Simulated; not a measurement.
A geometry optimisation was started from the structure below. [hydrogen telluride]+ (intended: bonds Te1–H2, Te1–H3), bond Te1-H2 stretched by 0.5 A.

```xyz
3

Te     0.1136     0.9094     0.0000
H     -1.3697    -0.6387     0.0000
H      1.2561    -0.2707     0.0000
```
Charge +1, spin multiplicity 2.

Method: frozen-core CCSD(T)/def2-TZVP with def2 ECPs, unrestricted.

After 6 energy evaluations the energy has fallen by 22.9 kcal/mol and the intended bonds are there. Against the start: Newly counted as bonds: Te1–H2 (2.14 → 1.66 Å). The end point (C2v): minimum.

Final geometry:
Bond lengths (Å): Te1–H2 1.662, Te1–H3 1.662; angles (°): H2–Te1–H3 90.6.

At the end point <S²> of the reference = 0.77. Frozen orbitals beyond the core potentials: 4. Spin–orbit coupling is left out, which matters for heavy atoms. Bonds are judged by distance (1.2 times the sum of covalent radii, 1.32 for bridging hydrogen, 1.5 where pieces are held stiffly; atoms across a flat four-ring of two O, N, S or halogen bridges, and doubly bridged s-block atoms, are not joined).
